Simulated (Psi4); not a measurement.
Someone meant to run Psi4 1.11 with CCSD/STO-3G on C$_{4}$H$_{9}$O (SMILES CCCC[O]), doublet, geometry from GFN2-xTB.

Input for Psi4:
```
memory 2 GB

molecule {
0 2
C     2.34449256   -0.09813638   -0.00073337
C     0.88937594   -0.48778015   -0.21704361
C    -0.04543918    0.71839659   -0.09204646
C    -1.50354472    0.27416734   -0.25316904
O    -2.00858632   -0.48751152    0.68447693
H     2.65776752    0.64052160   -0.73593568
H     2.48402591    0.32489821    0.99135532
H     2.98696168   -0.97020344   -0.09670548
H     0.58443175   -1.23051715    0.52249205
H     0.87211084   -0.55482769   -0.36566397
H     0.08186284    1.16614618    0.89499254
H     0.19852652    1.46432205   -0.85103369
H    -2.14713345    1.18699457   -0.35187235
H    -1.66133505   -0.18719037   -1.26330719
}

set basis sto-3g
set reference uhf

energy('ccsd')
print_variables()
```

Output, abridged:

```
   => Loading Basis Set <=

    Name: STO-3G
    Role: ORBITAL
    Keyword: BASIS

         ---------------------------------------------------------
                                   SCF
               by Justin Turney, Rob Parrish, Andy Simmonett
                          and Daniel G. A. Smith
                              UHF Reference
         ---------------------------------------------------------

  ==> Geometry <==

    Molecular point group: c1
    Full point group: C1

    Geometry (in Angstrom), charge = 0, multiplicity = 2:

       Center              X                  Y                   Z               Mass
    ------------   -----------------  -----------------  -----------------  -----------------
         C            2.423927419417    -0.083582376775    -0.040789792425    12.000000000000
         C            0.968810799417    -0.473226146775    -0.257100032425    12.000000000000
         C            0.033995679417     0.732950593225    -0.132102882425    12.000000000000
         C           -1.424109860583     0.288721343225    -0.293225462425    12.000000000000
         O           -1.929151460583    -0.472957516775     0.644420507575    15.994914619570
         H            2.737202379417     0.655075603225    -0.775992102425     1.007825032230
         H            2.563460769417     0.339452213225     0.951298897575     1.007825032230
         H            3.066396539417    -0.955649436775    -0.136761902425     1.007825032230
         H            0.663866609417    -1.215963146775     0.482435627575     1.007825032230
         H            0.951545699417    -0.540273686775    -0.405720392425     1.007825032230
         H            0.161297699417     1.180700183225     0.854936117575     1.007825032230
         H            0.277961379417     1.478876053225    -0.891090112425     1.007825032230
         H           -2.067698590583     1.201548573225    -0.391928772425     1.007825032230
         H           -1.581900190583    -0.172636366775    -1.303363612425     1.007825032230

  Running in c1 symmetry.

  Rotational constants: A =      0.48567  B =      0.08095  C =      0.07506 [cm^-1]
  Rotational constants: A =  14559.95121  B =   2426.80386  C =   2250.31906 [MHz]
  Nuclear repulsion =  197.655382583657172

  Charge       = 0
  Multiplicity = 2
  Electrons    = 41
  Nalpha       = 21
  Nbeta        = 20

  ==> Algorithm <==

  SCF Algorithm Type is PK.
  DIIS enabled.
  MOM disabled.
  Fractional occupation disabled.
[...]
  @UHF Final Energy:  -218.63257662834178
    Total Energy =                       -218.6325766283417806
[...]
             19   5         0.0081295033
             19   2         0.0077889790
             18   0        -0.0070033759

    Largest TIJAB Amplitudes:
     20  16  11   3         0.0039464452
     16  13  11   3         0.0034695873
     20  14   9   3        -0.0034547731
     16  13  11   5        -0.0033978195
     13  10   3   0         0.0033872563
     20  17  11   5        -0.0031942078
     20  16   5   0        -0.0030804470
     20  15  11   5         0.0030296806
     20  14  11   3         0.0029475004
     16  11  11   4         0.0029082541

    Largest Tijab Amplitudes:
     16  14  12   0         0.0086474730
     17  16  12   0         0.0067722458
     19  16  12   4         0.0064802904
     19  14   4   0         0.0057180678
     19  17  12   4         0.0055615827
     16  12  12   0         0.0055324744
     14  13  12   0         0.0054907683
     17  13  12   0        -0.0051034586
     14   5  12   0         0.0048488734
     19  12   4   0         0.0046959674

    Largest TIjAb Amplitudes:
     17  17   0   1        -0.0260177374
     15  15   6   7        -0.0228465870
     16  15   1   2        -0.0216757153
     16  16   1   2        -0.0201843532
      5   5  11  12         0.0176660451
     15  15   1   2        -0.0168220543
     15  13   6   7         0.0164238885
     18  18   7   8        -0.0161516745
     19   5  11   0         0.0154608670
     18  18   2   3        -0.0151475368

    SCF energy       (wfn)                    = -218.632576628341781
    Reference energy (file100)                = -218.632576628341155

    Opposite-spin MP2 correlation energy      =   -0.188099899060237
    Same-spin MP2 correlation energy          =   -0.023222005701868
    Singles MP2 correlation energy            =   -0.000000000000000
    MP2 correlation energy                    =   -0.211321904762105
      * MP2 total energy                      = -218.843898533103271

    Opposite-spin CCSD correlation energy     =   -0.259651262805704
    Same-spin CCSD correlation energy         =   -0.020903759070960
    Singles CCSD correlation energy           =   -0.000000000000000
    CCSD correlation energy                   =   -0.280555021876664
      * CCSD total energy                     = -218.913131650217821

  Variable Map:
  ----------------------------------------------------------------------------
[...]
  Array Variable Map:
  ----------------------------------------------------------------------------
[...]
[...]
```

What went wrong, and how is it mended?

Atom 10 was placed far too close to atom 2. The run ends without an error, but with the wrong result: -218.91313 Eh against -228.97790 Eh for the correct input (10.06 Eh). Signs: nuclear repulsion 197.66 Eh in place of 179.54 Eh. Mend: move it back to a bonding distance.
```diff
-H     0.87211084   -0.55482769   -0.36566397
+  H     0.77427526   -0.93476375   -1.20784599
```
